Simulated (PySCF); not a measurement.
States of one metal complex from SC-NEVPT2 in the d shell, PySCF, above the ground state:

```tsv
2S+1	degeneracy	energy / cm⁻¹	f (electric dipole)
2	3	0	–
2	2	35329	0
```

Problem. Which of these complexes, all computed at model or optimised geometries, gave the data?
A. [Ti(CN)6]3- (d1, octahedral)
B. [Cu(NCH)4]2+ (d9, square planar)
C. [CuI3]- (d9, trigonal planar)
D. [TiCl4]- (d1, tetrahedral)

Solution. A. [Ti(CN)6]3- (d1, octahedral) has 2T2g, then 2Eg at 35329 cm⁻¹ (NEVPT2). The others: [Cu(NCH)4]2+ (d9, square planar) has 2A2, then 2A1 at 13238, 2A1 at 13314 cm⁻¹ (NEVPT2); [CuI3]- (d9, trigonal planar) has 2E', then 2E'' at 4253, 2A1' at 4878 cm⁻¹ (NEVPT2); [TiCl4]- (d1, tetrahedral) has 2E, then 2T2 at 6285 cm⁻¹ (NEVPT2).

The d shell alone is too small an active space for [Ti(CN)6]3- (an active orbital has only 0.69 squared overlap with the free ion's shell): its levels, fitted parameters, g values and moments show what this model gives and aren't sound predictions.

The d shell alone is too small an active space for [CuI3]- (Cu(II) with such soft donors has much ligand-hole, Cu(I)-like character): its levels, fitted parameters, g values and moments show what this model gives and aren't sound predictions.

On [Ti(CN)6]3-: The ground state is orbitally degenerate in this regular structure, which would distort (Jahn–Teller). NEVPT2 lifts 2Eg from 30961 to 35329 cm⁻¹; on the d shell alone it tends to overshoot states that fill the eg-type orbitals. NEVPT2 on the d shell alone tends to put d–d bands too high for such charged or covalently bound ions.

Time and hardware: 4 timed runs behind this (inputs of 4 to 13 atoms) took 12 to 28 s of wall time each, on one thread of Arm Neoverse V1 or Arm Neoverse V2. The hosts were shared with other jobs.
